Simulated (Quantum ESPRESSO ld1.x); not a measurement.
All-electron atom: Ta3+ in [Kr] 4d10 4f14 5s2 5p4 5d2 5f2 (not the ground configuration). All-electron calculation, scalar-relativistic Kohn-Sham, LDA (Slater exchange, Perdew-Zunger correlation), spin-polarised, spherical densities, point nucleus; open shells are filled with parallel spins first. Program: ld1.x of Quantum ESPRESSO 7.5.

Unscreened Slater integrals over Kohn-Sham orbitals (cm^-1). They are taken over the spin-up orbitals.

integral,value
"F0(5f,5f)",58561
"F2(5f,5f)",30836
"F4(5f,5f)",20277
"F6(5f,5f)",14892
"F0(5f,5d)",72464
"F2(5f,5d)",25905
"F4(5f,5d)",14308
"G1(5f,5d)",22674
"G3(5f,5d)",13852
"G5(5f,5d)",9789.7
"F0(5f,4f)",77569
"F2(5f,4f)",8553.8
"F4(5f,4f)",3204.9
"F6(5f,4f)",1951.9
"G0(5f,4f)",2953.9
"G2(5f,4f)",2939.0
"G4(5f,4f)",2112.3
"G6(5f,4f)",1590.8
"F0(5f,5p)",74571
"F2(5f,5p)",18794
"G2(5f,5p)",7384.3
"G4(5f,5p)",5068.4
"F0(5d,5d)",120300
"F2(5d,5d)",63938
"F4(5d,5d)",42798
"F0(5d,4f)",152470
"F2(5d,4f)",38926
"F4(5d,4f)",18992
"G1(5d,4f)",15929
"G3(5d,4f)",13913
"G5(5d,4f)",10855
"F0(5d,5p)",135250
"F2(5d,5p)",68079
"G1(5d,5p)",81616
"G3(5d,5p)",50851
"F0(4f,4f)",321340
"F2(4f,4f)",154270
"F4(4f,4f)",97081
"F6(4f,4f)",69923
"F0(4f,5p)",193610
"F2(4f,5p)",63858
"G2(4f,5p)",29316
"G4(4f,5p)",23536
"F0(5p,5p)",159650
"F2(5p,5p)",86595

Derived for the open shells (J is the average intra-shell exchange parameter used in DFT+U). 5p: J = F2/5 = 17320 cm^-1. 5d: Racah B = F2/49 - 5 F4/441 = 819.6 cm^-1, C = 35 F4/441 = 3397 cm^-1, C/B = 4.14, F4/F2 = 0.669, J = (F2 + F4)/14 = 7624 cm^-1. 5f: F4/F2 = 0.658, F6/F2 = 0.483, J = (286 F2 + 195 F4 + 250 F6)/6435 = 2563 cm^-1.

Timing: the run behind this took 1.8 s of wall time on one thread (processor not recorded).
